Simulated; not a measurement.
Removal energies from the flerovium ion Fl20+, [Hg] 5f(5/2: 6, 7/2: 6) 6p(1/2: 2, 3/2: 0), by Delta-SCF beside the eigenvalue of the level emptied. Calculated with a radial shooting solver on a logarithmic mesh with Libxc functionals: Dirac Kohn-Sham, PBE, spin-unpolarised, spherical densities, finite nucleus; Fermi nuclear charge, rms radius of each element as measured or else 0.836 A^(1/3) + 0.57 fm. Sub-shells are occupied by j as written (lower j first in brackets).

removed from	final configuration	Delta-SCF (eV)	-eigenvalue (eV)
5f7/2	[Hg] 5f(5/2: 6, 7/2: 5) 6p(1/2: 2, 3/2: 0)	502.83	486.13
6p1/2	[Hg] 5f(5/2: 6, 7/2: 6) 6p(1/2: 1, 3/2: 0)	503.98	490.89
5f5/2	[Hg] 5f(5/2: 5, 7/2: 6) 6p(1/2: 2, 3/2: 0)	511.43	494.51
6s1/2	[Xe] 4f14 5d10 5f(5/2: 6, 7/2: 6) 6s1 6p(1/2: 2, 3/2: 0)	549.92	536.39

Run times: 5 timed runs behind this needed 0.14 s of wall time each, on one thread (processor not recorded).
